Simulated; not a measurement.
Values are calculated unless marked as measured or tabulated.
Task: Coulomb parameter of the 3d shell of the manganese ion Mn2+ in the model configuration [Ar] 3d4 4p1, as a second difference U = [E(n + 0.5) + E(n - 0.5) - 2 E(n)] / (0.5)^2 with all orbitals relaxed. "Bare": the charge of the atom changes with n. "Screened": the 4p shell takes up the change at fixed total charge, which measures U(3d,3d) + U(4p,4p) - 2 U(3d,4p). Level of theory: scalar-relativistic Kohn-Sham, r2SCAN, spin-unpolarised, spherical densities, finite nucleus; meta-GGA in the generalised Kohn-Sham scheme; Fermi nuclear charge, rms radius 3.7057 fm (a radial shooting solver on a logarithmic mesh with Libxc functionals). Estimate both.

Result: U(bare) = 16.660 eV, U(screened by 4p) = 5.082 eV, against the Slater integral F0(3d,3d) = 23.663 eV with frozen orbitals.

Run times: 5 timed runs behind this took 0.07 s of wall time each, on one thread (processor not recorded).
